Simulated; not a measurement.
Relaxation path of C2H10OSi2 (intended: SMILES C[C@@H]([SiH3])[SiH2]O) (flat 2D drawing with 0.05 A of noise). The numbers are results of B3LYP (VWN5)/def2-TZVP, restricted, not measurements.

```xyz
15

C      0.0038    -1.2331    -0.0133
C     -0.3204     0.4203     0.0899
Si    -2.0486     0.1054     0.0293
Si     1.3277     0.9152     0.0231
O      3.0224     1.1681     0.1366
H     -1.1149    -1.6049    -0.0561
H      1.0981    -1.1599    -0.0095
H      0.1474    -2.3287    -0.0036
H     -0.6123     1.6050    -0.0515
H     -2.4681     1.5253    -0.0350
H     -1.9927    -1.4225    -0.0313
H     -3.4359    -0.2390    -0.0293
H      1.7821    -0.5462     0.1148
H      0.9756     2.2822    -0.0604
H      3.6360     0.5128    -0.1035
```
Charge 0, spin multiplicity 1.

Energy above the end point at the optimiser's evaluations (trial steps that it rejected included):

```
evaluation | kcal/mol
        1 | ############################## 406.77
        2 | ######################### 343.82
        3 | ###################### 299.56
        4 | ################### 261.33
        6 | ############## 186.66
        7 | ########### 155.16
        8 | ########## 129.17
        9 | ######## 106.06
       10 | ###### 84.84
       11 | ##### 64.09
       12 | #### 48.80
       14 | ## 23.51
       15 | # 15.07
       16 | # 8.32
       17 |  4.28
       18 |  2.62
       19 |  1.93
       20 |  1.60
       21 |  1.00
       23 |  1.78
       24 |  0.10
       25 |  0.13
       26 |  0.05
       27 |  0.03
       28 |  0.02
       29 |  0.01
       31 |  0.00
       32 |  0.00
       33 |  0.00
       34 |  0.00
```

Distances along the way (Å):

| evaluation | C2–Si4 | C1–C2 | C2–Si3 |
|---|---|---|---|
| 1 | 1.72 | 1.69 | 1.76 |
| 7 | 2.06 | 1.53 | 1.98 |
| 14 | 1.92 | 1.56 | 1.92 |
| 20 | 1.88 | 1.56 | 1.88 |
| 27 | 1.88 | 1.55 | 1.89 |
| 34 | 1.88 | 1.55 | 1.89 |

Outcome: the intended bonds are there; minimum (C1). Another start of this set ends 0.23 kcal/mol lower at this level (same bonds; that end against this one: another conformation, O–Si–C–Si torsions 52° against 177°; C1).
